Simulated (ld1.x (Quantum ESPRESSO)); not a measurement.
# Pseudopotential generation for Co: RRKJ, LDA (PZ), scalar-relativistic.

```json
{"Element": "cobalt", "Generator": "ld1.x (Quantum ESPRESSO) 7.5", "Type": "norm-conserving RRKJ (Kleinman–Bylander form)", "Functional": "LDA (PZ)", "Relativity": "scalar-relativistic", "Frozen core": "[Ar]", "Valence charge": "9", "Reference configuration": "3d7 4s0 4p0 (charge +2)", "Partial waves": "4s (bound, empty): rc 2.20 bohr; 3d (bound): rc 1.70 bohr; 4p (bound, empty): rc 2.00 bohr", "Local potential": "the p channel", "Core correction": "a·sin(br)/r model core, default radius (core density twice the valence density)"}
```

All-electron outer shells of the reference configuration (LDA (PZ), scalar-relativistic, ld1.x):

| shell | level (eV) | outermost node (bohr) | outermost maximum (bohr) |
| --- | --- | --- | --- |
| 3p | -84.69 | 0.28 | 0.68 |
| 3d | -27.39 | – | 0.66 |
| 4s | -21.11 | 0.95 | 2.07 |
| 4p | -14.70 | 1.03 | 2.47 |

(1) Does this generation succeed?

Answers

(1) No. ld1.x (Quantum ESPRESSO) 7.5 stopped with "compute_phi: phi has nodes before r_c": the RRKJ expansion in Bessel functions gave a pseudo-wave with a node inside its radius. Before that it printed "This function has    1 nodes for 0 < r <    2.180".

The run behind this lasted 0.07 s of wall time on one thread (processor not recorded).
